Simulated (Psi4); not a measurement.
# Nuclear repulsion and electron count by hand

System: AlF$_{4}$ (SMILES [F][Al-]([F])([F])[F]), charge -1, singlet, geometry from GFN2-xTB (such geometries of metal compounds can be far from the true shape) (a gas-phase anion, which may not be bound at this level). Level: Psi4 1.11 with M06-2X/STO-3G. Sums are taken with unrounded values, so a last digit can differ.

Coordinates (Å):

```
atom         x         y         z
----  --------  --------  --------
Al1    0.00000   0.00000   0.00000
F2     1.58680  -0.29963  -0.47610
F3     0.00001   0.79618   1.48340
F4    -0.75976   0.96256  -1.15353
F5    -0.82705  -1.45910   0.14623
```

Task: Work out the nuclear repulsion energy and the numbers of alpha and beta electrons.

Result: In atomic units each pair adds Z_i Z_j / r_ij, with r in bohr (1 bohr = 0.529177 Å).
| pair | r (Å) | r (bohr) | Z_i Z_j | term (Eh) |
|---|---|---|---|---|
| Al1-F2 | 1.6836 | 3.1815 | 117 | 36.7754 |
| Al1-F3 | 1.6836 | 3.1815 | 117 | 36.7754 |
| Al1-F4 | 1.6836 | 3.1815 | 117 | 36.7754 |
| Al1-F5 | 1.6836 | 3.1815 | 117 | 36.7754 |
| F2-F3 | 2.7492 | 5.1953 | 81 | 15.5909 |
| F2-F4 | 2.7492 | 5.1953 | 81 | 15.5909 |
| F2-F5 | 2.7492 | 5.1953 | 81 | 15.5909 |
| F3-F4 | 2.7492 | 5.1953 | 81 | 15.5909 |
| F3-F5 | 2.7492 | 5.1953 | 81 | 15.5909 |
| F4-F5 | 2.7492 | 5.1953 | 81 | 15.5909 |
The sum is 240.6473 Eh; Psi4 gives 240.6473 Eh. The atomic numbers add up to 49, so at charge -1 there are 50 electrons; multiplicity 1 means 0 unpaired, so 25 alpha and 25 beta.
